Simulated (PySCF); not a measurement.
Compound: C₇H₁₁FOS.
Atom-mapped SMILES: `[CH:1]#[C:2][C@@:3]([CH3:4])([F:5])[S:6][CH2:7][O:8][CH2:9][CH3:10]` (hydrogens: H11 on C1; H12, H13, H14 on C4; H15, H16 on C7; H17, H18 on C9; H19, H20, H21 on C10)

The geometry is computed with GFN2-xTB (gas phase).

(1) What internal coordinates does the optimisation give?

## Answers

(1) 
```json
{"bond": "C1≡C2", "length (Å)": "1.197"}
{"bond": "C2–C3", "length (Å)": "1.445"}
{"bond": "C3–C4", "length (Å)": "1.520"}
{"bond": "C3–F5", "length (Å)": "1.379"}
{"bond": "C3–S6", "length (Å)": "1.871"}
{"bond": "S6–C7", "length (Å)": "1.843"}
{"bond": "C7–O8", "length (Å)": "1.373"}
{"bond": "O8–C9", "length (Å)": "1.420"}
{"bond": "C9–C10", "length (Å)": "1.518"}
{"bond": "C1–H11", "length (Å)": "1.049"}
{"bond": "C4–H12, C4–H13, C4–H14", "length (Å)": "1.088"}
{"bond": "C7–H15", "length (Å)": "1.098"}
{"bond": "C7–H16", "length (Å)": "1.090"}
{"bond": "C9–H17", "length (Å)": "1.099"}
{"bond": "C9–H18", "length (Å)": "1.101"}
{"bond": "C10–H19, C10–H20, C10–H21", "length (Å)": "1.086"}
```

Bonds in one row agree within 0.01 Å and their mean is given. A selection of angles:
```json
{"angle": "C1–C2–C3", "degrees": "179.0"}
{"angle": "C2–C3–C4", "degrees": "112.7"}
{"angle": "C2–C3–F5", "degrees": "109.7"}
{"angle": "C2–C3–S6", "degrees": "110.1"}
{"angle": "C4–C3–F5", "degrees": "108.8"}
{"angle": "C4–C3–S6", "degrees": "110.2"}
{"angle": "F5–C3–S6", "degrees": "105.1"}
{"angle": "C3–S6–C7", "degrees": "101.8"}
{"angle": "S6–C7–O8", "degrees": "114.6"}
{"angle": "C7–O8–C9", "degrees": "114.5"}
{"angle": "O8–C9–C10", "degrees": "108.5"}
```

Torsions: C2–C3–S6–C7 38° (synclinal); C3–S6–C7–O8 -79° (synclinal); S6–C7–O8–C9 -67° (synclinal); C7–O8–C9–C10 174° (antiperiplanar).

The C–S distances run from 1.843 Å (S6–C7, drawn single) to 1.871 Å (C3–S6, drawn single), a spread of 0.028 Å. S6 (sulfide sulfur) is bent (angle 101.8°). The 4 C–C bonds span 1.197 Å (C1≡C2, drawn triple) to 1.520 Å (C3–C4, drawn single), a spread of 0.323 Å. Of the pairs four or more bonds apart, S6···H17 is among the closest relative to their van der Waals radii: 2.72 Å, 91 % of the sum of Bondi's values. The 2 C–O bonds span 1.373 Å (C7–O8, drawn single) to 1.420 Å (O8–C9, drawn single), a spread of 0.047 Å.

Point group: C1 (no symmetry element, even within 0.4 Å). Not checked by GFN2-xTB frequencies. One conformer, not necessarily the lowest.

Timing: the PBE0/pcSseg-1 NMR shielding run behind this (21 atoms in its input) took 51 s on one thread (processor not recorded).
